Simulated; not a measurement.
Species: U+. Configuration: [Rn] 5f3 7s2 (the NIST ground configuration).

Method: scalar-relativistic Kohn-Sham, BLYP, spin-polarised, spherical densities, finite nucleus; open shells are filled with parallel spins first (spin-orbit coupling, left out, can overturn this in heavy ions); Fermi nuclear charge, rms radius 5.8571 fm; computed with a radial shooting solver on a logarithmic mesh with Libxc functionals.

Energy parts (eV):
| part | energy |
|---|---|
| total | -760898.28 |
| kinetic | 893602.67 |
| electron-nucleus | -1924252.28 |
| Hartree | 282613.39 |
| exchange-correlation | -12862.07 |

Orbitals (lengths in bohr, moments of r in powers of bohr; <r^-3> diverges for s and p1/2; r(max) is where P^2 peaks):
orbital  occ.  eigenvalue (eV)   <1/r>  <r^-3>    r(max)      <r>
1s up       1        -115936.3   122.5       -  0.008131  0.01366
1s down     1        -115936.3   122.5       -  0.008131  0.01366
2s up       1        -21686.21   28.89       -   0.04832  0.05733
2s down     1        -21686.20   28.89       -   0.04832  0.05733
2p up       3        -18032.91   24.15   47500   0.04127  0.05340
2p down     3        -18032.91   24.15   47500   0.04127  0.05340
3s up       1        -5480.981   10.65       -    0.1367   0.1479
3s down     1        -5480.724   10.66       -    0.1367   0.1479
3p up       3        -4466.162   9.320   11520    0.1395   0.1521
3p down     3        -4465.895   9.320   11520    0.1395   0.1521
3d up       5        -3582.034   8.647    1281    0.1140   0.1383
3d down     5        -3581.827   8.648    1281    0.1140   0.1383
4s up       1        -1401.602   4.650       -    0.3045   0.3203
4s down     1        -1401.428   4.649       -    0.3045   0.3203
4p up       3        -1069.873   4.093    3028    0.3254   0.3450
4p down     3        -1069.728   4.092    3027    0.3254   0.3450
4d up       5        -734.9037   3.697   306.7    0.3285   0.3580
4d down     5        -734.7461   3.697   306.7    0.3285   0.3580
4f up       7        -379.8501   3.353   68.45    0.2854   0.3546
4f down     7        -379.5995   3.353   68.45    0.2855   0.3546
5s up       1        -317.1805   2.094       -    0.6334   0.6676
5s down     1        -316.3063   2.098       -    0.6329   0.6668
5p up       3        -214.7282   1.806   713.7    0.7039   0.7519
5p down     3        -213.5544   1.810   717.4    0.7031   0.7506
5d up       5        -106.6615   1.495   58.63    0.7972   0.8844
5d down     5        -105.1661   1.499   59.06    0.7956   0.8826
5f up       3         -11.0630  0.9244   5.554     1.063    1.448
5f down     0          -9.5311  0.9100   5.417     1.062    1.487
6s up       1         -55.6615  0.8980       -     1.348    1.467
6s down     1         -54.0505  0.8933       -     1.350    1.473
6p up       3         -30.8480  0.7172   117.4     1.606    1.801
6p down     3         -29.5987  0.7089   113.8     1.614    1.820
7s up       1          -9.9154  0.3417       -     3.269    3.673
7s down     1          -9.6735  0.3361       -     3.316    3.728

The highest occupied level is 7s down at -9.674 eV. For comparison, the ionisation energy in NIST's Atomic Spectra Database is 11.6 eV (measured). In exact Kohn-Sham theory the highest level is minus the ionisation energy, but local and semilocal functionals leave it too shallow, through self-interaction and a potential that decays too fast; potentials with the right tail come closer. Spin moment in Bohr magnetons: 3.

Cost: the run behind this took 0.44 s of wall time on one thread (processor not recorded).
